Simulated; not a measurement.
Values are calculated unless marked as measured or tabulated.
The francium ion Fr+, configuration [Rn]. Level of theory: Dirac Kohn-Sham, PBEsol, spin-unpolarised, spherical densities, finite nucleus; Fermi nuclear charge, rms radius 5.6951 fm (a radial shooting solver on a logarithmic mesh with Libxc functionals).

Spin-orbit splittings of the eigenvalues, e(l+1/2) - e(l-1/2), with zeta = 2 splitting/(2l+1) and mean radii in bohr:

[
 {"shell": "2p", "occ.": "6", "splitting (eV)": "2907", "zeta (eV)": "1938", "<r> j=l-1/2": "0.05012", "<r> j=l+1/2": "0.05967"},
 {"shell": "3p", "occ.": "6", "splitting (eV)": "659.6", "zeta (eV)": "439.7", "<r> j=l-1/2": "0.1506", "<r> j=l+1/2": "0.1679"},
 {"shell": "3d", "occ.": "10", "splitting (eV)": "137.5", "zeta (eV)": "55.01", "<r> j=l-1/2": "0.1453", "<r> j=l+1/2": "0.1505"},
 {"shell": "4p", "occ.": "6", "splitting (eV)": "167.0", "zeta (eV)": "111.3", "<r> j=l-1/2": "0.3496", "<r> j=l+1/2": "0.3851"},
 {"shell": "4d", "occ.": "10", "splitting (eV)": "31.07", "zeta (eV)": "12.43", "<r> j=l-1/2": "0.3851", "<r> j=l+1/2": "0.3961"},
 {"shell": "4f", "occ.": "14", "splitting (eV)": "7.620", "zeta (eV)": "2.177", "<r> j=l-1/2": "0.3945", "<r> j=l+1/2": "0.4002"},
 {"shell": "5p", "occ.": "6", "splitting (eV)": "35.86", "zeta (eV)": "23.91", "<r> j=l-1/2": "0.7891", "<r> j=l+1/2": "0.8720"},
 {"shell": "5d", "occ.": "10", "splitting (eV)": "4.974", "zeta (eV)": "1.990", "<r> j=l-1/2": "1.017", "<r> j=l+1/2": "1.050"},
 {"shell": "6p", "occ.": "6", "splitting (eV)": "4.642", "zeta (eV)": "3.094", "<r> j=l-1/2": "2.042", "<r> j=l+1/2": "2.319"}
]

Cost: the run behind this took 0.18 s (wall time) on one thread (processor not recorded).
